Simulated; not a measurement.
A set of 12 reactions (ligand exchange), with CCSD(T)/CBS values in kJ/mol:

```
                                                                                   reaction      ΔE
                                             `O[CH2][SnH3]` + `C=N` → `C=[N][SnH3]` + CH₃OH   -25.8
`[F][Sc]([F])[O][SiH3]` + `[OH][In]([F])[F]` → `[F][In]([F])[O][SiH3]` + `[OH][Sc]([F])[F]`    14.1
                                          `O=CB(F)[SiH3]` + `C=N` → `C=NB(F)[SiH3]` + `C=O`  -102.1
                            `CBO[SiH2]F` + `N[SiH2][SiH3]` → `F[SiH2]N[SiH2][SiH3]` + `CBO`    22.7
                        `[OH][In]([OH])[O][SiH3]` + CH₃OH → `C[O][In]([OH])[O][SiH3]` + H₂O     2.7
                        `B[SiH2][SiH2][SiH3]` + `NC(O)O` → `NC(O)O[SiH3]` + `B[SiH2][SiH3]`   -73.2
                                `[CH3][Sc]([CH3])[CH3]` + H–F → `[CH3][Sc]([CH3])[F]` + CH₄  -254.5
                                          `C#[C][GaH][CH3]` + H–F → `[CH3][GaH][F]` + `C#C`   -55.5
                              `C[Si](F)(F)F` + `O[SiH](O)O` → `O[SiH](O)O[Si](F)(F)F` + CH₄  -122.3
                                          `[SiH3]/C=C/Br` + `NCCO` → `OCCN[SiH3]` + `C=CBr`   -38.7
                                `N[SiH2][SeH]` + `[NH2][InH2]` → `N[SiH2][NH][InH2]` + H₂Se   -30.4
                          `CS[SiH](N)Cl` + `N[SiH](F)S` → `N[Si@H](F)S[Si@@H](N)Cl` + CH₃SH    -0.8
```

Program: an electronic-structure code. Geometries: PBE0-D4/def2-TZVP. ΔE: electronic, gas phase. CCSD(T)/CBS adds triple-zeta CCSD(T) − MP2 to the extrapolated MP2 energy (def2 sets, frozen cores). This one scheme is used for every species. Functionals use def2-TZVPP. B3LYP here is the variant with VWN-RPA as its local correlation; programs differ in this. Elements past krypton have def2 core potentials. For Br, Ga, In, Sc, Se, Sn outer-core shells are correlated without core-valence functions, which leaves a few kJ/mol of doubt a bond. Scalar relativity is left out up to krypton. Each species was taken in one conformer, which may not be the lowest. Close contacts that the SMILES don't draw, and that count in the energies: In···N 2.39 Å in `N[SiH2][NH][InH2]`.

Give the mean, mean absolute and largest difference (level minus CCSD(T)/CBS, kJ/mol) for: PBE-D4, ωB97X-V, ωB97M-V, B2PLYP, PBE0, B3LYP, HF/def2-TZVPP, MP2/def2-TZVPP, SCS-MP2/def2-TZVPP, HF/def2-QZVPP, MP2/def2-QZVPP, SCS-MP2/def2-QZVPP, HF/CBS(def2), CCSD/CBS(def2). (Best estimate.)

Computed: 
```json
{"level": "PBE-D4", "mean": "2.9", "mean absolute": "9.4", "largest": "22.9"}
{"level": "ωB97X-V", "mean": "-1.9", "mean absolute": "4.3", "largest": "-17.3"}
{"level": "ωB97M-V", "mean": "-1.8", "mean absolute": "4.4", "largest": "-11.5"}
{"level": "B2PLYP", "mean": "-2.6", "mean absolute": "6.2", "largest": "-19.5"}
{"level": "PBE0", "mean": "2.7", "mean absolute": "7.5", "largest": "17.5"}
{"level": "B3LYP", "mean": "-1.5", "mean absolute": "8.2", "largest": "-19.9"}
{"level": "HF/def2-TZVPP", "mean": "-6.4", "mean absolute": "12.2", "largest": "-26.6"}
{"level": "MP2/def2-TZVPP", "mean": "-2.3", "mean absolute": "3.0", "largest": "-10.5"}
{"level": "SCS-MP2/def2-TZVPP", "mean": "-3.4", "mean absolute": "4.2", "largest": "-14.6"}
{"level": "HF/def2-QZVPP", "mean": "-6.9", "mean absolute": "12.8", "largest": "-28.2"}
{"level": "MP2/def2-QZVPP", "mean": "-1.9", "mean absolute": "2.5", "largest": "-7.4"}
{"level": "SCS-MP2/def2-QZVPP", "mean": "-2.9", "mean absolute": "3.9", "largest": "-12.3"}
{"level": "HF/CBS(def2)", "mean": "-7.0", "mean absolute": "12.9", "largest": "-28.4"}
{"level": "CCSD/CBS(def2)", "mean": "-0.4", "mean absolute": "1.5", "largest": "-3.4"}
```

The largest T1 diagnostic in the set is 0.018, for `[OH][In]([F])[F]` (customary mark 0.02).

CCSD(T)/CBS is a level of theory with its own doubt, and the functionals carry their triple-zeta basis error, so these figures describe this set and don't rank the functionals.

Wall times of runs on species here (2 to 14 atoms): PBE-D4/def2-TZVPP single point (44 runs), 0.2 to 11 s each on 2 to 4 threads, plus one NVIDIA H100 GPU for 2 of the runs; B97M-V/def2-TZVPP single point (38 runs), 0.45 to 25 s each on 2 to 4 threads, plus one NVIDIA H100 GPU for one of the runs; wB97M-V/def2-TZVPP single point (44 runs), 0.55 to 38 s each on 2 to 4 threads, plus one NVIDIA H100 GPU for 2 of the runs; CCSD(T)/def2-QZVPP single point (11 runs), 0.75 to 87 s each on 2 to 4 threads, plus one NVIDIA H100 GPU for 2 of the runs; PBE0-D4/def2-TZVP relaxation (44 runs), 0.76 s to 7.2 min each on 2 to 4 threads, plus one NVIDIA H100 GPU for 3 of the runs; PBE0-D4/def2-TZVP vibrational analysis (36 runs), 0.8 s to 4.9 min each on 2 to 4 threads, plus one NVIDIA H100 GPU for one of the runs. They ran on various AMD EPYC, Arm Neoverse and Intel Xeon processors (where recorded). Some hosts and some GPUs were shared, so the times are rough. The program was a development build.
